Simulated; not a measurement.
U XXVIII, 65 electrons, occupied as [Kr] 4d10 4f14 5s2 5p3.

Method: Dirac Kohn-Sham, PBE, spin-unpolarised, spherical densities, point nucleus; open shells are shared between the two j in proportion to 2j + 1; computed with a radial shooting solver on a logarithmic mesh with Libxc functionals.

Energy parts (eV):
| part | energy |
|---|---|
| total | -755937.20 |
| kinetic | 929401.85 |
| electron-nucleus | -1906527.92 |
| Hartree | 233456.21 |
| exchange-correlation | -12267.33 |

Orbitals (lengths in bohr, moments of r in powers of bohr; r(max) is where P^2 peaks; r(90%) holds 90 % of the orbital's charge):
orbital  occ.  eigenvalue (eV)    r(max)       <r^4>  r(90%)
1s1/2       2        -116568.4  0.008110   1.953e-07  0.0253
2s1/2       2        -22357.11   0.04851  0.00002650  0.0894
2p1/2       2        -21580.28   0.03463  0.00001518  0.0774
2p3/2       4        -17748.25   0.04357  0.00002867  0.0910
3s1/2       2        -6167.152    0.1368   0.0009395   0.217
3p1/2       2        -5815.839    0.1267   0.0007972   0.209
3p3/2       4        -4930.609    0.1444    0.001266   0.234
3d3/2       4        -4378.022    0.1110   0.0007995   0.210
3d5/2       6        -4198.174    0.1157   0.0009127   0.217
4s1/2       2        -2077.069    0.3039     0.01863   0.455
4p1/2       2        -1918.606    0.2997     0.01889   0.458
4p3/2       4        -1684.170    0.3337     0.02837   0.506
4d3/2       4        -1432.555    0.3209     0.02907   0.512
4d5/2       6        -1388.882    0.3305     0.03243   0.526
4f5/2       6        -1058.487    0.2795     0.03144   0.525
4f7/2       8        -1046.792    0.2837     0.03304   0.532
5s1/2       2        -938.0203    0.6110      0.2535   0.869
5p1/2       1        -871.6766    0.6233      0.2825   0.895
5p3/2       2        -801.4648    0.6808      0.3877   0.967

The highest occupied level is 5p3/2 at -801.46 eV. For comparison, the ionisation energy in NIST's Atomic Spectra Database is 840 eV (theoretical). In exact Kohn-Sham theory the highest level is minus the ionisation energy; the functional's error, spin-orbit coupling or QED terms that a run lacks, the filling of open shells and the uncertainty of a tabulated value can all part the two. The density falls to 0.001 e/bohr^3 at r = 1.48 bohr. Summed over all electrons, <r^2> = 7.215 bohr^2, which gives a Langevin (diamagnetic) susceptibility term of -5.71 x 10^-6 cm^3/mol.

Beside tabulated values, note that spin-unpolarised runs miss the spin-polarisation part of the exchange energy of open shells.

Timing: the run behind this needed 0.14 s (wall time) on one thread (processor not recorded).
